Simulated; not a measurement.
**Which is lower?**

The two ends of one reaction step of C2H10SeSi, singlet (PBE0-D4/def2-TZVP).

A:

Si1  (0.015, -0.316, 0.072)
H2  (3.031, 2.196, 0.047)
C3  (-1.127, -1.793, 0.053)
C4  (-0.453, 0.950, -1.217)
H5  (1.416, -0.774, -0.136)
H6  (2.556, 1.983, 0.583)
Se7  (-0.102, 0.789, 2.079)
H8  (-2.162, -1.483, 0.212)
H9  (-0.861, -2.504, 0.838)
H10  (-1.063, -2.310, -0.909)
H11  (0.239, 1.795, -1.206)
H12  (-0.425, 0.500, -2.213)
H13  (-1.463, 1.328, -1.044)
H14  (0.398, -0.363, 2.840)
(Å)

B:

| atom | x (Å) | y (Å) | z (Å) |
| --- | --- | --- | --- |
| Si1 | 0.7452 | -0.2956 | -0.8214 |
| H2 | 1.7165 | 0.3362 | 0.1229 |
| C3 | -0.1899 | -1.6515 | 0.0644 |
| C4 | -0.4116 | 1.0123 | -1.4909 |
| H5 | 1.5483 | -0.8783 | -1.9347 |
| H6 | 0.6856 | 1.3462 | 1.9817 |
| Se7 | -0.5560 | 1.6451 | 2.7058 |
| H8 | -0.7789 | -1.2327 | 0.8842 |
| H9 | 0.4912 | -2.3993 | 0.4767 |
| H10 | -0.8748 | -2.1593 | -0.6194 |
| H11 | 0.1406 | 1.8159 | -1.9833 |
| H12 | -1.1010 | 0.5807 | -2.2209 |
| H13 | -1.0054 | 1.4479 | -0.6834 |
| H14 | -0.4098 | 0.4323 | 3.5182 |

Computed with an electronic-structure code (basis: def2-TZVPP); correlated methods freeze the cores. Filled d shells of the heavier atoms are correlated. The def2 sets are not built for correlating such inner shells, so the correlated values are less sure here. B3LYP uses VWN-RPA correlation.

Problem. Which structure is lower at CCSD(T), and by how much? (An estimate is asked for; the value comes from the calculation.)

Solution. The calculation gives: A, by 0.420 eV (electronic energy, against the other). By their contacts, A is a complex of C₂H₈SeSi ([CH3][SiH]([CH3])[SeH]) + H₂ and B is a complex of C₂H₈Si (C[SiH2]C) + H₂Se.

All methods give the same order:

| method | E(B) − E(A) (eV) |
| --- | --- |
| SPW92 | 0.421 |
| PBE-D4 | 0.488 |
| BLYP-D4 | 0.444 |
| r2SCAN-D4 | 0.493 |
| B97M-V | 0.377 |
| PBE0-D4 | 0.475 |
| B3LYP-D4 | 0.427 |
| r2SCAN0-D4 | 0.482 |
| BHLYP-D4 | 0.412 |
| CAM-B3LYP-D4 | 0.366 |
| wB97X-V | 0.421 |
| wB97M-V | 0.443 |
| B2PLYP | 0.416 |
| PBE-QIDH | 0.484 |
| RPA on PBE | 0.371 |
| HF | 0.286 |
| MP2 | 0.532 |
| CCSD | 0.381 |
| CCSD(T) | 0.420 |

The T1 diagnostic stays at or below 0.009.

Labels in which every atom is bracketed show which atoms are joined, not bond orders.

For scale, one of the runs: CCSD(T)/def2-TZVPP, 292 basis functions, launched by `dft run in.yaml --threads 8 --pin off --events-out ev --progress --plain --max-ram 19148MiB`. Hardware: 8 CPU threads of an Intel Xeon 6975P-C, shared host. Wall time 43 s; peak host memory 10 GiB.
